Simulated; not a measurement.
Results of a calculation; reference values are marked as such.
All-electron atom: the arsenic ion As4+ in [Ar] 3d10 4s1 (the NIST ground configuration).

Level of theory: Dirac Kohn-Sham, LDA (Slater exchange, Perdew-Wang correlation), spin-unpolarised, spherical densities, point nucleus (a radial shooting solver on a logarithmic mesh with Libxc functionals).

Energy parts (eV):
part                       energy
total                  -61333.263
kinetic                 62697.496
electron-nucleus      -146675.023
Hartree                 24800.801
exchange-correlation    -2156.537

Orbitals (lengths in bohr, moments of r in powers of bohr; r(max) is where P^2 peaks; r(90%) holds 90 % of the orbital's charge):
| orbital | occ. | eigenvalue (eV) | r(max) | <r^4> | <r> | r(90%) |
|---|---|---|---|---|---|---|
| 1s1/2 | 2 | -11746.83 | 0.02977 | 0.00002008 | 0.04556 | 0.0814 |
| 2s1/2 | 2 | -1534.461 | 0.1704 | 0.004091 | 0.2028 | 0.314 |
| 2p1/2 | 2 | -1377.858 | 0.1342 | 0.002844 | 0.1748 | 0.286 |
| 2p3/2 | 4 | -1341.354 | 0.1373 | 0.003050 | 0.1785 | 0.291 |
| 3s1/2 | 2 | -239.8564 | 0.5222 | 0.2738 | 0.5987 | 0.895 |
| 3p1/2 | 2 | -187.1614 | 0.5151 | 0.3269 | 0.6094 | 0.935 |
| 3p3/2 | 4 | -182.1109 | 0.5237 | 0.3498 | 0.6200 | 0.951 |
| 3d3/2 | 4 | -91.4105 | 0.4727 | 0.6778 | 0.6646 | 1.11 |
| 3d5/2 | 6 | -90.6677 | 0.4755 | 0.6950 | 0.6689 | 1.12 |
| 4s1/2 | 1 | -57.4352 | 1.491 | 14.64 | 1.668 | 2.42 |
| 4p1/2 | 0 | -45.3274 | 1.657 | 23.60 | 1.868 | 2.73 |
| 4p3/2 | 0 | -44.7487 | 1.679 | 24.69 | 1.891 | 2.77 |
| 4d3/2 | 0 | -27.5898 | 2.218 | 77.72 | 2.496 | 3.69 |
| 4d5/2 | 0 | -27.5213 | 2.225 | 78.52 | 2.502 | 3.70 |
| 4f5/2 | 0 | -15.8753 | 3.171 | 346.9 | 3.643 | 5.38 |
| 4f7/2 | 0 | -15.8744 | 3.171 | 347.0 | 3.643 | 5.39 |
| 5s1/2 | 0 | -24.5230 | 3.366 | 255.2 | 3.476 | 4.92 |

The highest occupied level is 4s1/2 at -57.435 eV. For comparison, the ionisation energy in NIST's Atomic Spectra Database is 62.8 eV (measured). In exact Kohn-Sham theory the highest level is minus the ionisation energy, but local and semilocal functionals leave it too shallow, through self-interaction and a potential that decays too fast; potentials with the right tail come closer. Summed over all electrons, <r^2> = 12.55 bohr^2, which gives a Langevin (diamagnetic) susceptibility term of -9.94 x 10^-6 cm^3/mol.

Beside tabulated values, note that spin-unpolarised runs miss the spin-polarisation part of the exchange energy of open shells.

The run behind this took 0.09 s on one thread (processor not recorded).
